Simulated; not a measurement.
Problem. Species: Bk IV. Configuration: [Rn] 5f8 (the NIST ground configuration). Method: Dirac Kohn-Sham, AM05, spin-unpolarised, spherical densities, finite nucleus; open shells fill j = l - 1/2 first; Fermi nuclear charge, rms radius 5.82 fm (estimated from 0.836 A^(1/3) + 0.57 fm); computed with a radial shooting solver on a logarithmic mesh with Libxc functionals. Some entries of the table are withheld. Estimate them.

orbital  occ.  eigenvalue (eV)  <1/r> (bohr^-1)
1s1/2       2        -131638.5            134.9
2s1/2       2        -25117.82            34.55
2p1/2       2        -24302.69            34.59
2p3/2       4        -19312.49            24.23
3s1/2       2        -6467.484            12.50
3p1/2       2        -6087.559            12.42
3p3/2       4        -4921.973            9.673
3d3/2       4        -4317.626            9.580
3d5/2       6        -4088.376            9.057
4s1/2       2        -1717.315            5.366
4p1/2       2        -1541.835            5.262
4p3/2       4        -1229.631            4.316
4d3/2       4              (1)            4.143
4d5/2       6              (2)            3.959
4f5/2       6        -525.1199            3.713
4f7/2       8        -509.7862            3.644
5s1/2       2        -411.5350            2.424
5p1/2       2        -340.2559            2.314
5p3/2       4        -261.3034            1.954
5d3/2       4              (3)            1.735
5d5/2       6              (4)            1.662
6s1/2       2         -81.7371            1.020
6p1/2       2         -60.3913           0.9105
6p3/2       4         -47.3391           0.7628
5f5/2       6         -32.1812            1.154
5f7/2       2         -30.6093            1.122
6d3/2       0         -23.6907              (5)
7s1/2       0         -23.2439              (6)
6d5/2       0         -22.6396              (7)

Solution. 
(1) 4d3/2 eigenvalue (eV): -950.0543
(2) 4d5/2 eigenvalue (eV): -893.7132
(3) 5d3/2 eigenvalue (eV): -156.4738
(4) 5d5/2 eigenvalue (eV): -144.7020
(5) 6d3/2 <1/r> (bohr^-1): 0.5453
(6) 7s1/2 <1/r> (bohr^-1): 0.4185
(7) 6d5/2 <1/r> (bohr^-1): 0.5218

Run time: the run behind this took 0.24 s on one thread (processor not recorded).
